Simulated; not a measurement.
Results of a calculation; reference values are marked as such.
All-electron atom: Ca4+ in [Ne] 3s2 3p4.

Level of theory: scalar-relativistic Kohn-Sham, OLYP, spin-polarised, spherical densities, finite nucleus; open shells are filled with parallel spins first; Fermi nuclear charge, rms radius 3.4776 fm (a radial shooting solver on a logarithmic mesh with Libxc functionals).

Energy parts (eV):
| part | energy |
|---|---|
| total | -18384.233 |
| kinetic | 18512.741 |
| electron-nucleus | -42784.774 |
| Hartree | 6833.489 |
| exchange-correlation | -945.688 |

Orbitals (lengths in bohr, moments of r in powers of bohr; <r^-3> diverges for s and p1/2):
[
 {"orbital": "1s up", "occ.": "1", "eigenvalue (eV)": "-4009.424", "<r^-3>": "-", "<1/r>": "19.74", "<r^4>": "0.0001627"},
 {"orbital": "1s down", "occ.": "1", "eigenvalue (eV)": "-4008.738", "<r^-3>": "-", "<1/r>": "19.74", "<r^4>": "0.0001626"},
 {"orbital": "2s up", "occ.": "1", "eigenvalue (eV)": "-473.4217", "<r^-3>": "-", "<1/r>": "4.060", "<r^4>": "0.04324"},
 {"orbital": "2s down", "occ.": "1", "eigenvalue (eV)": "-472.9411", "<r^-3>": "-", "<1/r>": "4.060", "<r^4>": "0.04287"},
 {"orbital": "2p up", "occ.": "3", "eigenvalue (eV)": "-394.2070", "<r^-3>": "188.2", "<1/r>": "3.962", "<r^4>": "0.03611"},
 {"orbital": "2p down", "occ.": "3", "eigenvalue (eV)": "-393.3492", "<r^-3>": "187.9", "<1/r>": "3.961", "<r^4>": "0.03581"},
 {"orbital": "3s up", "occ.": "1", "eigenvalue (eV)": "-99.3843", "<r^-3>": "-", "<1/r>": "1.281", "<r^4>": "2.871"},
 {"orbital": "3s down", "occ.": "1", "eigenvalue (eV)": "-95.6526", "<r^-3>": "-", "<1/r>": "1.270", "<r^4>": "3.007"},
 {"orbital": "3p up", "occ.": "3", "eigenvalue (eV)": "-79.0945", "<r^-3>": "23.66", "<1/r>": "1.179", "<r^4>": "3.868"},
 {"orbital": "3p down", "occ.": "1", "eigenvalue (eV)": "-75.5345", "<r^-3>": "23.05", "<1/r>": "1.164", "<r^4>": "4.167"}
]

The highest occupied level is 3p down at -75.535 eV. For comparison, the ionisation energy in NIST's Atomic Spectra Database is 84.3 eV (semi-empirical). In exact Kohn-Sham theory the highest level is minus the ionisation energy, but local and semilocal functionals leave it too shallow, through self-interaction and a potential that decays too fast; potentials with the right tail come closer. The electron density at the nucleus is 6191 e/bohr^3 (large components only). Spin moment in Bohr magnetons: 2. Summed over all electrons, <r^2> = 10.08 bohr^2, which gives a Langevin (diamagnetic) susceptibility term of -7.98 x 10^-6 cm^3/mol. The spin density at the nucleus is 0.0379 e/bohr^3 (1s -0.8237, 2s 0.2089, 3s 0.6527).

Time and hardware: the run behind this needed 0.1 s (wall time) on one thread (processor not recorded).
